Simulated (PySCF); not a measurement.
Isomers of C6H8AlF3, mass 164.039 u with the commonest isotopes. Method used: PBE0-D3(BJ)/def2-SVP geometry optimisation, gas phase in PySCF 2.14.0. One conformer each, none proved a minimum here; rigid rotors.

**Question.** Order these by rotational constant B, largest first.
A. `[F:1][C:2]([F:3])=[C:4]([F:5])[Al:6]1[CH2:7][CH2:8][CH2:9][CH2:10]1` with C2–C4–Al6–C7 0°, C4–Al6–C7–C8 168°, Al6–C7–C8–C9 36°, C7–C8–C9–C10 -53°, C8–C9–C10–Al6 36°
B. `[F:1][C:2]([F:3])=[C:4]([F:5])[C@@H:6]1[CH2:7][CH2:8][AlH:9][CH2:10]1` with C2–C4–C6–C7 -116°, C4–C6–C7–C8 -175°, C6–C7–C8–Al9 36°, C7–C8–Al9–C10 -12°, C8–Al9–C10–C6 -13°
C. `[F:1][C:2]([F:3])=[C:4]([F:5])[C@H:6]1[CH2:7][CH2:8][CH2:9][AlH:10]1` with C2–C4–C6–C7 -100°, C4–C6–C7–C8 145°, C6–C7–C8–C9 -52°, C7–C8–C9–Al10 44°, C8–C9–Al10–C6 -23°

**Answer.** C (865.3 MHz), A (587.5 MHz), B (572.5 MHz).

**Question.** Order these by radius of gyration √(Σ m r²/M), largest first.
A. `[F:1][C:2]([F:3])=[C:4]([F:5])[C@H:6]1[CH2:7][CH2:8][CH2:9][AlH:10]1` with C2–C4–C6–C7 -100°, C4–C6–C7–C8 145°, C6–C7–C8–C9 -52°, C7–C8–C9–Al10 44°, C8–C9–Al10–C6 -23°
B. `[F:1][C:2]([F:3])=[C:4]([F:5])[Al:6]1[CH2:7][CH2:8][CH2:9][CH2:10]1` with C2–C4–Al6–C7 0°, C4–Al6–C7–C8 168°, Al6–C7–C8–C9 36°, C7–C8–C9–C10 -53°, C8–C9–C10–Al6 36°
C. `[F:1][C:2]([F:3])=[C:4]([F:5])[C@@H:6]1[CH2:7][CH2:8][AlH:9][CH2:10]1` with C2–C4–C6–C7 -116°, C4–C6–C7–C8 -175°, C6–C7–C8–Al9 36°, C7–C8–Al9–C10 -12°, C8–Al9–C10–C6 -13°

**Answer.** B (2.555 Å), C (2.474 Å), A (2.214 Å).

**Question.** Order these by rotational constant C, largest first.
A. `[F:1][C:2]([F:3])=[C:4]([F:5])[C@@H:6]1[CH2:7][CH2:8][AlH:9][CH2:10]1` with C2–C4–C6–C7 -116°, C4–C6–C7–C8 -175°, C6–C7–C8–Al9 36°, C7–C8–Al9–C10 -12°, C8–Al9–C10–C6 -13°
B. `[F:1][C:2]([F:3])=[C:4]([F:5])[C@H:6]1[CH2:7][CH2:8][CH2:9][AlH:10]1` with C2–C4–C6–C7 -100°, C4–C6–C7–C8 145°, C6–C7–C8–C9 -52°, C7–C8–C9–Al10 44°, C8–C9–Al10–C6 -23°
C. `[F:1][C:2]([F:3])=[C:4]([F:5])[Al:6]1[CH2:7][CH2:8][CH2:9][CH2:10]1` with C2–C4–Al6–C7 0°, C4–Al6–C7–C8 168°, Al6–C7–C8–C9 36°, C7–C8–C9–C10 -53°, C8–C9–C10–Al6 36°

**Answer.** B (673.5 MHz), A (552.0 MHz), C (476.3 MHz).

| SMILES | point group | Ia (u·Å²) | Ib (u·Å²) | Ic (u·Å²) | κ | μa (D) | μb (D) | μc (D) |
| --- | --- | --- | --- | --- | --- | --- | --- | --- |
| FC(F)=C(F)[C@H]1CC[CH2][AlH]1 | C1 | 273.06 | 584.05 | 750.41 | -0.67 | 0.99 | 0.03 | 0.28 |
| FC(F)=[C](F)[Al]1[CH2]CC[CH2]1 | C1 | 220.08 | 860.22 | 1060.96 | -0.88 | 1.05 | 0.60 | 0.01 |
| FC(F)=C(F)[C@@H]1C[CH2][AlH][CH2]1 | C1 | 210.09 | 882.79 | 915.57 | -0.98 | 1.86 | 0.68 | 0.08 |

Timing: 3 timed runs behind this (PBE0-D3(BJ)/def2-SVP geometry optimisation; inputs of 18 atoms) needed 3 to 15 min of wall time each, on one thread of Arm Neoverse N1 or Arm Neoverse V2. The hosts were shared with other jobs.
